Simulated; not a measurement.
A nudged elastic band was laid between two geometries of BF2H + ClH (6 atoms, charge 0, multiplicity 1).

Theory: RKS B3LYP-D4/def2-SVP.

```
movable images  : 7
climbing image  : yes
spring          : 5.0 eV/Å²
optimiser       : quadratic models (default)
start path      : through a guess of the saddle point
force threshold : 0.03 eV/Å
iteration limit : 60
end points      : relaxed
```

First end point:

```xyz
6
Properties=species:S:1:pos:R:3
B -0.013 0.396 -0.114
H -0.022 0.744 1.036
F 1.120 0.275 -0.773
F -1.137 0.208 -0.771
Cl 0.075 -2.513 0.992
H 0.105 -2.033 2.190
```

Last end point:

```xyz
6
Properties=species:S:1:pos:R:3
B 0.016 -0.609 -0.527
H 0.016 0.343 2.275
F 1.128 0.081 -0.640
F -1.134 0.019 -0.614
Cl 0.066 -2.343 -0.282
H 0.037 -0.414 2.348
```

Problem. What changes between the two ends?

Solution. Bonds broken: B1–H2, Cl5–H6. Bonds formed: B1–Cl5, H2–H6. BF2H + ClH becomes BClF2 + H2.

Problem. Give the energies along the band, and the barrier.

Solution. The forces met the threshold. The highest image is number 4 of 0 to 8, 25.4 kcal/mol above the first end and 38.4 kcal/mol above the last; the last end lies 13.0 kcal/mol below the first. A vibrational analysis at the climbing image gives one clearly imaginary mode, 1010i cm⁻¹: a first-order saddle point. The orbitals stay closed-shell, which can raise the energy where a bond breaks towards radicals; this wasn't checked here.

```tsv
image	path coordinate (Å)	energy (kcal/mol)	B1–H2 (Å)	Cl5–H6 (Å)	B1–Cl5 (Å)
0	0.00	0.0	1.20	1.29	3.11
1	0.48	0.5	1.20	1.29	3.06
2	0.96	2.4	1.21	1.29	2.91
3	1.44	10.3	1.22	1.33	2.52
4	1.92	25.4	1.33	1.57	2.12
5	2.40	6.7	1.67	1.99	1.86
6	2.89	-7.8	2.12	2.42	1.77
7	3.37	-12.2	2.53	2.85	1.76
8	3.85	-13.0	2.96	3.26	1.75
```

Problem. What is the geometry of the highest image?

Solution. 
```xyz
6
Properties=species:S:1:pos:R:3:forces:R:3
B 0.011 -0.195 0.094 0.00 0.00 0.00
H 0.009 0.189 1.371 0.00 0.00 0.00
F 1.155 0.120 -0.495 0.00 0.00 0.00
F -1.155 0.056 -0.481 0.00 0.00 0.00
Cl 0.071 -2.235 0.656 0.00 0.00 0.00
H 0.038 -0.859 1.415 0.00 0.00 0.00
```

Problem. What are the harmonic wavenumbers there?

Solution. 1009i, 245, 294, 516, 734, 805, 1076, 1099, 1363, 1454, 1659, 2122 cm⁻¹.

The band took 29 iterations and of the order of 4 core-minutes.

Time of the run: 3.6 min on 1 thread of Intel(R) Xeon(R) 6975P-C (Granite Rapids), on a shared host, peak memory 0.14 GiB.
